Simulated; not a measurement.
Effect of the nuclear size on the fermium ion Fm2+, [Rn] 5f12. All-electron calculation, Dirac Kohn-Sham, exchange-only LDA, spin-unpolarised, spherical densities, finite nucleus; open shells fill j = l - 1/2 first; Fermi nuclear charge, rms radius 5.89 fm. Program: a radial shooting solver on a logarithmic mesh with Libxc functionals. The rms radius is varied about that value; shifts are against it.

| rms radius (fm) | total energy shift (eV) | density at nucleus (e/bohr^3) | 1s1/2 shift (meV) | 2s1/2 shift (meV) | 5p1/2 shift (meV) | 6s1/2 shift (meV) | 6p1/2 shift (meV) | 5f7/2 shift (meV) | 7s1/2 (empty) shift (meV) |
|---|---|---|---|---|---|---|---|---|---|
| 5.0142 | -221 | 1.354e+07 | -83100 | -15300 | -28.3 | -56.2 | -4.74 | 3.12 | -7.30 |
| 5.4556 | -110 | 1.277e+07 | -41500 | -7650 | -14.2 | -28.0 | -2.37 | 1.56 | -3.64 |
| 5.8852 | 0 | 1.212e+07 | 0.000 | 0.000 | 0.000 | 0.000 | 0.000 | 0.000 | 0.000 |
| 6.2854 | 105 | 1.158e+07 | 39600 | 7280 | 13.5 | 26.7 | 2.26 | -1.48 | 3.47 |
| 6.5326 | 171 | 1.127e+07 | 64400 | 11900 | 22.1 | 43.4 | 3.69 | -2.42 | 5.64 |

Slopes of the eigenvalues against <r^2> in GHz/fm^2, as finite differences over the two radii next to the reference (eigenvalue slopes, not the field-shift constants of lines): 1s1/2 2010000, 2s1/2 371000, 5p1/2 688, 6s1/2 1360, 6p1/2 115, 5f7/2 -75.5, 7s1/2 (empty) 177.

Run times: 5 timed runs behind this took 0.33 to 0.35 s of wall time each (median 0.34 s), on one thread (processor not recorded).
